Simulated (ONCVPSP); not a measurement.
**Pseudopotential generation for actinium: ONCV, PBE, scalar-relativistic.**

ONCVPSP 4.0.1 input, shortened (lines: element, Z, core and valence counts, functional; n l f; lmax; l rc ep ncon nbas qcut; lloc lpopt rc5 dvloc0; l nproj debl; icmod fcfact rcfact), PBE, scalar-relativistic:

```
  Ac 89.00   13    4        4      upf
    1    0    2.00
    2    0    2.00
    2    1    6.00
    3    0    2.00
    3    1    6.00
    3    2   10.00
    4    0    2.00
    4    1    6.00
    4    2   10.00
    4    3   14.00
    5    0    2.00
    5    1    6.00
    5    2   10.00
    6    0    2.00
    6    1    6.00
    6    2    1.00
    7    0    1.00
    3
    0    2.85    0.00    4    9    4.60
    1    2.70    0.00    4    8    6.30
    2    4.00    0.00    4    9    3.10
    3    4.00    0.14    3    6    3.00
    4    5    2.60    9.00
    0    2    0.30
    1    2    0.60
    2    2    2.30
    3    1    3.90
    0    0.00    0.00
```

In the p channel the program set the typed energies aside and used -0.951, 0.250 Ha. In the f channel the program set the typed energies aside and used -0.206 Ha.

All-electron outer shells of the reference configuration (PBE, scalar-relativistic, ld1.x):

```csv
shell,level (eV),outermost node (bohr),outermost maximum (bohr)
6s,-46.37,0.84,1.45
6p,-25.87,0.95,1.75
7s,-8.67,1.89,3.57
6d,-7.45,1.17,2.55
```

Results:

| Quantity | Value |
| --- | --- |
| Cutoffs needed | 10 Ha and 13 Ha (the cutoffs (Ha) at which the residual kinetic energy of the hardest occupied pseudo-wave falls to 1 and 0.1 mHa per electron) |
| Ghost test | ghosts flagged at negative energy: f at -3.3 eV (the flag in f may be a real empty level of the ion); no localised positive-energy state flagged; a true bound ghost makes a file unfit for plane-wave use |
| Largest excitation error | +20 meV (all-electron minus pseudo) for 6s2 6p6 6d0 7s0, out of 4 test configurations |

Generation and tests took about 4.3 s on one core of a shared server CPU.
